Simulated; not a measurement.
`CC(C)(C)[O][Ga]([Cl])[Cl]` and `CC(C)(C)[O][Ge][Cl]` differ in one atom or group.

PBE0-D4/def2-TZVP geometries, multiplicity 1. Each molecule was computed in one conformer, which needn't be the lowest.

Outer-core shells of Ga, Ge are correlated without core-valence functions. Scalar relativity is left out up to krypton. Spin–orbit coupling is left out.

```csv
property,`CC(C)(C)[O][Ga]([Cl])[Cl]`
LUMO energy (PBE/def2-TZVPP) / eV,-2.29
LUMO energy (PBE0/def2-TZVPP) / eV,-1.34
HOMO–LUMO gap (PBE0/def2-TZVPP) / eV,7.04
HOMO energy (PBE0/def2-TZVPP) / eV,-8.38
HOMO energy (PBE/def2-TZVPP) / eV,-6.90
vertical ionisation energy (CCSD(T)/def2-TZVPP) / eV,10.43
```

Give the same properties after the change, and the shifts. (Estimate.)

Computed: 
| property | `CC(C)(C)[O][Ge][Cl]` | shift |
| --- | --- | --- |
| LUMO energy (PBE/def2-TZVPP) / eV | -2.87 | -0.58 |
| LUMO energy (PBE0/def2-TZVPP) / eV | -2.14 | -0.80 |
| HOMO–LUMO gap (PBE0/def2-TZVPP) / eV | 5.60 | -1.44 |
| HOMO energy (PBE0/def2-TZVPP) / eV | -7.74 | 0.64 |
| HOMO energy (PBE/def2-TZVPP) / eV | -6.58 | 0.32 |
| vertical ionisation energy (CCSD(T)/def2-TZVPP) / eV | 9.83 | -0.60 |

With PBE0 the HOMO rises by 0.64 eV and the LUMO falls by 0.80 eV, so the gap narrows by about 1.44 eV. PBE moves the HOMO by 0.32 eV and ωB97M-V by 0.87 eV.

Positive LUMOs are unbound, so they and the gaps depend on the basis.

Wall-clock times of runs on species here (16 to 17 atoms): PBE0-D4/def2-TZVPP single point (2 runs), 6.5 to 7 s each; wB97M-V/def2-TZVPP single point (2 runs), 9 to 14 s each; CCSD(T)/def2-TZVPP single point (2 runs), 17 to 22 s each; PBE0-D4/def2-TZVP vibrational analysis, 2.3 min. They ran on one NVIDIA H100 GPU, with 4 threads of AMD EPYC 7R13 (where recorded). Some hosts and some GPUs were shared, so the times are rough. The program was a development build.
